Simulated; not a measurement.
Reactions of `[CH3][AlH2]`.

Program: an electronic-structure code. Geometries: PBE0-D4/def2-TZVP. ΔE: electronic, gas phase. CCSD(T)/CBS adds triple-zeta CCSD(T) − MP2 to the extrapolated MP2 energy (def2 sets, frozen cores). This one scheme is used for every species. Functionals use def2-TZVPP. For Ge, K outer-core shells are correlated without core-valence functions, which leaves a few kJ/mol of doubt a bond. Scalar relativity is left out up to krypton. Each species was taken in one conformer, which may not be the lowest.

| reaction | CCSD(T)/CBS(def2) (kJ/mol) |
| --- | --- |
| `[CH3][AlH2]` + `BC=C` → `B[C](=C)[AlH2]` + CH₄ | -10 |
| `[CH3][AlH2]` + `[OH][AlH2]` → `[AlH2][O][AlH2]` + CH₄ | -171 |
| `[CH3][AlH2]` + `[OH][K]` → `C[O][K]` + `[AlH3]` | 101 |
| `[CH3][AlH2]` + `[OH][GeH2][SiH](O)O` → `CO[SiH](O)[GeH2][OH]` + `[AlH3]` | ? |
| `[CH3][AlH2]` + `NCN` → `NC[NH][AlH2]` + CH₄ | -109 |
| `[CH3][AlH2]` + `N=C[SiH3]` → `[AlH2]/[N]=C\[SiH3]` + CH₄ | ? |
| `[CH3][AlH2]` + `C[NH][AlH2]` → `C[N]([AlH2])[AlH2]` + CH₄ | -94 |

(1) Fill in the missing values. (Best estimate.)

Largest T1 diagnostic: 0.015, for `[AlH2]/[N]=C\[SiH3]`.

Answers

(1) The program gave: `[CH3][AlH2]` + `[OH][GeH2][SiH](O)O` → `CO[SiH](O)[GeH2][OH]` + `[AlH3]`: +98.7 kJ/mol; `[CH3][AlH2]` + `N=C[SiH3]` → `[AlH2]/[N]=C\[SiH3]` + CH₄: -90.1 kJ/mol.

Wall times of runs on species here (3 to 14 atoms): PBE0-D4/def2-TZVPP single point (17 runs), 0.25 to 6.5 s each on 2 threads, plus one NVIDIA H100 GPU for one of the runs; PBE0-D4/def2-TZVP vibrational analysis (15 runs), 1.7 s to 3.5 min each on 2 threads. They ran on various AMD EPYC and Arm Neoverse processors (where recorded). Some hosts and some GPUs were shared with other jobs. The program was a development build.
